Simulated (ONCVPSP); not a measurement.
PBE ONCV dataset for tin (Sn), scalar-relativistic all-electron reference.

Sn (Z = 50), optimised norm-conserving Vanderbilt (ONCV), made with ONCVPSP 4.0.1 (PBE, scalar-relativistic). Core [Kr] 4d10, reference 5s2 5p2. Waves: 5s: rc 1.80 bohr, ncon 3, nbas 7, qcut 3.9 1/bohr, 2 projectors, debl 3.8 Ha; 5p: rc 2.60 bohr, ncon 3, nbas 7, qcut 2.6 1/bohr, 2 projectors, debl 0.6 Ha; d scattering state at 0.35 Ha: rc 2.55 bohr, ncon 5, nbas 8, qcut 3.7 1/bohr, 2 projectors, debl 2.4 Ha. Local part: polynomial inside 1.45 bohr (lpopt 4, dvloc0 0 Ha). Core correction: Teter function, fcfact 4.25, rcfact 1.05.

All-electron outer shells of the reference configuration (PBE, scalar-relativistic, ld1.x):

```tsv
shell	level (eV)	outermost node (bohr)	outermost maximum (bohr)
4p	-89.70	0.41	0.79
4d	-25.84	0.39	0.88
5s	-10.55	0.98	2.01
5p	-3.69	1.09	2.55
```

Task: Does the generator finish with these settings?

Result: No. ONCVPSP 4.0.1 stopped with "ERROR pspot: first pseudo wave function has node, program will stop": the optimised pseudo-wave of the first projector has a node, so the radial equation cannot be inverted for a potential. It happened in the s channel.

The ONCVPSP run behind this lasted 0.33 s of wall time on one thread (processor not recorded).
